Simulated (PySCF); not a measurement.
Isomers of C6H12O, mass 100.089 u with the commonest isotopes. Level of theory: PBE0-D3(BJ)/def2-SVP geometry optimisation, gas phase (PySCF 2.14.0). One conformer each, none proved a minimum here; rigid rotors.

Problem. Order these by radius of gyration √(Σ m r²/M), smallest first.
A. `[CH3:1][O:2]/[CH:3]=[CH:4]/[CH:5]([CH3:6])[CH3:7]` with C1–O2–C3–C4 0°, C3–C4–C5–C6 -118° ((E)1-methoxy-3-methyl-1-butene)
B. `[OH:1][CH:2]1[CH2:3][CH2:4][CH2:5][CH2:6][CH2:7]1` with H–O1–C2–C3 -63°, O1–C2–C3–C4 -179°, C2–C3–C4–C5 -55°, C3–C4–C5–C6 55°, C4–C5–C6–C7 -55°
C. `[CH2:1]=[CH:2][O:3][C@H:4]([CH3:5])[CH2:6][CH3:7]` with C1–C2–O3–C4 0°, C2–O3–C4–C5 -156°, O3–C4–C6–C7 -173°
D. `[CH2:1]1[CH2:2][CH2:3][CH2:4][O:5][CH2:6][CH2:7]1` with C7–C1–C2–C3 -68°, C1–C2–C3–C4 50°, C2–C3–C4–O5 -70°, C3–C4–O5–C6 96°
E. `[CH2:1]=[CH:2][CH2:3][CH2:4][C@@H:5]([CH3:6])[OH:7]` with C1–C2–C3–C4 119°, C2–C3–C4–C5 173°, C3–C4–C5–C6 177°, C4–C5–O7–H -66°

Solution. D (1.722 Å), B (1.810 Å), C (1.969 Å), A (2.196 Å), E (2.283 Å).

Problem. Order these by rotational constant A, smallest first.
A. `[OH:1][CH:2]1[CH2:3][CH2:4][CH2:5][CH2:6][CH2:7]1` with H–O1–C2–C3 -63°, O1–C2–C3–C4 -179°, C2–C3–C4–C5 -55°, C3–C4–C5–C6 55°, C4–C5–C6–C7 -55° (cyclohexanol)
B. `[CH2:1]=[CH:2][O:3][C@H:4]([CH3:5])[CH2:6][CH3:7]` with C1–C2–O3–C4 0°, C2–O3–C4–C5 -156°, O3–C4–C6–C7 -173°
C. `[CH3:1][O:2]/[CH:3]=[CH:4]/[CH:5]([CH3:6])[CH3:7]` with C1–O2–C3–C4 0°, C3–C4–C5–C6 -118°
D. `[CH2:1]1[CH2:2][CH2:3][CH2:4][O:5][CH2:6][CH2:7]1` with C7–C1–C2–C3 -68°, C1–C2–C3–C4 50°, C2–C3–C4–O5 -70°, C3–C4–O5–C6 96° (oxepane)
E. `[CH2:1]=[CH:2][CH2:3][CH2:4][C@@H:5]([CH3:6])[OH:7]` with C1–C2–C3–C4 119°, C2–C3–C4–C5 173°, C3–C4–C5–C6 177°, C4–C5–O7–H -66° (5-hexen-2-ol)

Solution. D (3350 MHz), B (3744 MHz), A (4310 MHz), C (5482 MHz), E (6788 MHz).

Problem. Order these by rotational constant B, largest first.
A. `[OH:1][CH:2]1[CH2:3][CH2:4][CH2:5][CH2:6][CH2:7]1` with H–O1–C2–C3 -63°, O1–C2–C3–C4 -179°, C2–C3–C4–C5 -55°, C3–C4–C5–C6 55°, C4–C5–C6–C7 -55°
B. `[CH2:1]1[CH2:2][CH2:3][CH2:4][O:5][CH2:6][CH2:7]1` with C7–C1–C2–C3 -68°, C1–C2–C3–C4 50°, C2–C3–C4–O5 -70°, C3–C4–O5–C6 96° (oxepane)
C. `[CH3:1][O:2]/[CH:3]=[CH:4]/[CH:5]([CH3:6])[CH3:7]` with C1–O2–C3–C4 0°, C3–C4–C5–C6 -118°
D. `[CH2:1]=[CH:2][O:3][C@H:4]([CH3:5])[CH2:6][CH3:7]` with C1–C2–O3–C4 0°, C2–O3–C4–C5 -156°, O3–C4–C6–C7 -173°
E. `[CH2:1]=[CH:2][CH2:3][CH2:4][C@@H:5]([CH3:6])[OH:7]` with C1–C2–C3–C4 119°, C2–C3–C4–C5 173°, C3–C4–C5–C6 177°, C4–C5–O7–H -66°
F. `[CH3:1]/[CH:2]=[C:3](/[CH3:4])[CH2:5][O:6][CH3:7]` with C2–C3–C5–O6 -125°, C3–C5–O6–C7 69°

Solution. B (3040 MHz), A (2232 MHz), F (1900 MHz), D (1832 MHz), C (1185 MHz), E (1088 MHz).

```tsv
SMILES	point group	Ia (u·Å²)	Ib (u·Å²)	Ic (u·Å²)	κ	μa (D)	μb (D)	μc (D)
OC1CCCCC1	Cs	117.25	226.44	312.08	-0.54	1.30	0.00	1.00
C1CCCOCC1	C1	150.85	166.22	276.57	0.59	0.45	0.76	0.92
C=CO[C@H](C)CC	C1	135.00	275.80	365.57	-0.62	0.94	0.30	0.33
C=CCC[C@@H](C)O	C1	74.45	464.66	503.99	-0.97	0.41	1.10	0.99
C/C=C(/C)COC	C1	152.16	266.03	346.77	-0.53	1.06	0.60	0.49
CO/C=C/C(C)C	Cs	92.19	426.66	446.38	-0.98	0.01	0.00	0.93
```

Run times: 6 timed runs behind this (PBE0-D3(BJ)/def2-SVP geometry optimisation; inputs of 19 atoms) needed 28 to 80 s of wall time each (median 52 s), on one thread of Arm Neoverse V2 (where recorded). Some hosts were shared with other jobs, which can slow a run.
